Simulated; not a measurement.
# Cost against result

Saddle point of C4H12GeS, closed shell (C₄H₁₂GeS ([CH3][C]([CH3])([CH3])[S][GeH3]) → GeH₄S ([SH][GeH3]) + C₄H₈ (C=C(C)C); bonds formed: S2–H7; bonds broken: S2–C3, C6–H7), PBE0-D4/def2-TZVP structure:

```json
{"atom": "Ge1", "x (Å)": "-0.4038", "y (Å)": "-2.5701", "z (Å)": "1.1150"}
{"atom": "S2", "x (Å)": "-0.3534", "y (Å)": "-1.8550", "z (Å)": "-0.9348"}
{"atom": "C3", "x (Å)": "0.1744", "y (Å)": "0.9289", "z (Å)": "-0.3907"}
{"atom": "C4", "x (Å)": "-0.4357", "y (Å)": "1.3942", "z (Å)": "-1.6515"}
{"atom": "C5", "x (Å)": "-0.5753", "y (Å)": "1.0965", "z (Å)": "0.8678"}
{"atom": "C6", "x (Å)": "1.5154", "y (Å)": "0.4767", "z (Å)": "-0.3851"}
{"atom": "H7", "x (Å)": "1.1606", "y (Å)": "-0.6571", "z (Å)": "-0.6148"}
{"atom": "H8", "x (Å)": "-1.7832", "y (Å)": "-2.3018", "z (Å)": "1.7650"}
{"atom": "H9", "x (Å)": "-0.0993", "y (Å)": "-4.0780", "z (Å)": "1.2326"}
{"atom": "H10", "x (Å)": "0.6431", "y (Å)": "-1.8319", "z (Å)": "1.9994"}
{"atom": "H11", "x (Å)": "-1.5175", "y (Å)": "1.2771", "z (Å)": "-1.6577"}
{"atom": "H12", "x (Å)": "-0.2044", "y (Å)": "2.4669", "z (Å)": "-1.7441"}
{"atom": "H13", "x (Å)": "0.0003", "y (Å)": "0.8922", "z (Å)": "-2.5145"}
{"atom": "H14", "x (Å)": "-0.1559", "y (Å)": "0.5035", "z (Å)": "1.6793"}
{"atom": "H15", "x (Å)": "-1.6356", "y (Å)": "0.8791", "z (Å)": "0.7472"}
{"atom": "H16", "x (Å)": "-0.4831", "y (Å)": "2.1570", "z (Å)": "1.1513"}
{"atom": "H17", "x (Å)": "2.1275", "y (Å)": "0.7592", "z (Å)": "-1.2383"}
{"atom": "H18", "x (Å)": "2.0260", "y (Å)": "0.4628", "z (Å)": "0.5738"}
```

Barriers are electronic and count from the start structure reached by relaxing down the imaginary mode.

Basis: as named in each row; cores frozen in the correlated methods. Filled d shells of the heavier atoms are correlated. The def2 sets are not built for correlating such inner shells, so the correlated values are less sure here. B3LYP uses VWN-RPA correlation. Extrapolation: Hartree–Fock as exp(−7.88 √X), correlation as X^−2.97.

Times are rough, for one single point on 2 threads of a shared host (AMD EPYC 7R13), with one NVIDIA H100 (or a share of it) where marked.

The estimate by CCSD(T) at an estimated basis limit (MP2 extrapolated from triple and quadruple zeta, plus CCSD(T) − MP2 in triple zeta) is 259.1 kJ/mol.

```json
{"method": "HF", "basis": "STO-3G", "time (s)": "under 1", "barrier (kJ/mol)": "615.2", "method less estimate": "356.1"}
{"method": "SPW92", "basis": "def2-SVP", "time (s)": "2", "barrier (kJ/mol)": "211.5", "method less estimate": "-47.7"}
{"method": "PBE-D4", "basis": "STO-3G", "time (s)": "2", "barrier (kJ/mol)": "382.1", "method less estimate": "123.0"}
{"method": "CCSD(T)", "basis": "def2-SVP", "time (s)": "2 (H100)", "barrier (kJ/mol)": "273.6", "method less estimate": "14.4"}
{"method": "PBE0-D4", "basis": "def2-TZVPP", "time (s)": "3 (H100)", "barrier (kJ/mol)": "235.7", "method less estimate": "-23.4"}
{"method": "r2SCAN-D4", "basis": "def2-TZVPP", "time (s)": "3 (H100)", "barrier (kJ/mol)": "216.0", "method less estimate": "-43.2"}
{"method": "B2PLYP", "basis": "def2-TZVPP", "time (s)": "3 (H100)", "barrier (kJ/mol)": "238.3", "method less estimate": "-20.9"}
{"method": "B97M-V", "basis": "def2-TZVPP", "time (s)": "3 (H100)", "barrier (kJ/mol)": "220.2", "method less estimate": "-38.9"}
{"method": "BHLYP-D4", "basis": "def2-TZVPP", "time (s)": "3 (H100)", "barrier (kJ/mol)": "250.1", "method less estimate": "-9.0"}
{"method": "PBE-QIDH", "basis": "def2-TZVPP", "time (s)": "3 (H100)", "barrier (kJ/mol)": "263.7", "method less estimate": "4.5"}
{"method": "B3LYP-D4", "basis": "6-31G", "time (s)": "3", "barrier (kJ/mol)": "204.9", "method less estimate": "-54.2"}
{"method": "SPW92", "basis": "def2-TZVPP", "time (s)": "3 (H100)", "barrier (kJ/mol)": "211.6", "method less estimate": "-47.5"}
{"method": "PBE-D4", "basis": "def2-TZVPP", "time (s)": "3 (H100)", "barrier (kJ/mol)": "205.5", "method less estimate": "-53.7"}
{"method": "BLYP-D4", "basis": "def2-TZVPP", "time (s)": "3 (H100)", "barrier (kJ/mol)": "196.3", "method less estimate": "-62.8"}
{"method": "PBE-D4", "basis": "def2-SVP", "time (s)": "3", "barrier (kJ/mol)": "203.7", "method less estimate": "-55.4"}
{"method": "r2SCAN0-D4", "basis": "def2-TZVPP", "time (s)": "3 (H100)", "barrier (kJ/mol)": "239.4", "method less estimate": "-19.8"}
{"method": "B3LYP-D4", "basis": "def2-TZVPP", "time (s)": "4 (H100)", "barrier (kJ/mol)": "221.4", "method less estimate": "-37.7"}
{"method": "CAM-B3LYP-D4", "basis": "def2-TZVPP", "time (s)": "4 (H100)", "barrier (kJ/mol)": "244.6", "method less estimate": "-14.5"}
{"method": "wB97M-V", "basis": "def2-TZVPP", "time (s)": "4 (H100)", "barrier (kJ/mol)": "252.4", "method less estimate": "-6.7"}
{"method": "PBE0-D4", "basis": "def2-SVP", "time (s)": "4", "barrier (kJ/mol)": "235.2", "method less estimate": "-24.0"}
{"method": "RPA on PBE", "basis": "def2-TZVPP", "time (s)": "5 (H100)", "barrier (kJ/mol)": "254.2", "method less estimate": "-4.9"}
{"method": "wB97X-V", "basis": "def2-TZVPP", "time (s)": "6 (H100)", "barrier (kJ/mol)": "262.0", "method less estimate": "2.9"}
{"method": "MP2", "basis": "def2-QZVPP", "time (s)": "6 (H100)", "barrier (kJ/mol)": "279.2", "method less estimate": "20.0"}
{"method": "wB97M-V", "basis": "def2-SVP", "time (s)": "15", "barrier (kJ/mol)": "254.1", "method less estimate": "-5.0"}
{"method": "CCSD(T)", "basis": "def2-TZVPP", "time (s)": "27 (H100)", "barrier (kJ/mol)": "262.4", "method less estimate": "3.3"}
```

All methods are single points on the PBE0-D4 structures.

The T1 diagnostic stays at or below 0.027. The T1 diagnostic is large here, which may signal multireference character or strong orbital relaxation, so CCSD(T) is less sure.

Labels in which every atom is bracketed show which atoms are joined, not bond orders.
